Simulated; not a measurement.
Program: an electronic-structure code. Geometries: PBE0-D4/def2-TZVP. ΔE: electronic, gas phase. CBS: MP2 limit from def2 TZ/QZ plus the TZ coupled-cluster correction, frozen cores. This one scheme is used for every species. Functionals use def2-TZVPP. B3LYP here is the variant with VWN-RPA as its local correlation; programs differ in this. Each species was taken in one conformer, which may not be the lowest.

Consider the substitution at a C–C bond: `CC([SiH3])CCl` + H–F → `CC(F)[SiH3]` + `CCl`.

Task: Is it downhill or uphill in electronic energy at CCSD(T)/CBS, and by how much? (Best estimate.)

Result: The calculation gave: Uphill: ΔE = +66.2 kJ/mol.

Task: What do these levels give: r2SCAN-D4, B3LYP-D4, ωB97X-V, B3LYP, SCS-MP2/def2-QZVPP, MP2/CBS(def2)? (Estimate.)

Result: Computed: r2SCAN-D4 50.1, B3LYP-D4 47.5, ωB97X-V 48.2, B3LYP 32.8, SCS-MP2/def2-QZVPP 65.8, MP2/CBS(def2) 80.8 kJ/mol.

Largest T1 diagnostic among the species: 0.011.

The D4 term adds +14.7 kJ/mol with B3LYP and +8.2 kJ/mol with PBE0; it sums over pairs of atoms, weighted by their polarisabilities, and B3LYP, whose exchange is more repulsive, gets the larger term. In def2-TZVPP, CCSD(T) changes the Hartree–Fock value by +34.5 kJ/mol (the triples alone add +4.2 kJ/mol) and MP2 changes it by +49.0 kJ/mol.

Wall times of runs on species here (2 to 14 atoms): PBE0-D4/def2-TZVPP single point (4 runs), 0.15 to 4.3 s each; CCSD(T)/def2-TZVPP single point (4 runs), 0.25 s to 11 min each. They ran on 2 to 4 threads of Arm Neoverse V1 or Arm Neoverse V2 (where recorded). Some hosts were shared with other jobs. The program was a development build.
